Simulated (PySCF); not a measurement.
Calculation: TPSSh-D3(BJ)/def2-TZVP // BP86-D3(BJ)/def2-SVP (PySCF). All species are isolated molecules in the gas phase. 

Reference species: [Mo(CO)5(CS)] (neutral, multiplicity 1).

The LUMO is -2.93 eV.

Changed species: [Mo(CO)5(NH3)] (L = NH3; the reference has L = CS).

Question: What does the change do to the LUMO?

Answer: the LUMO rises by 0.41 eV, to -2.52 eV.
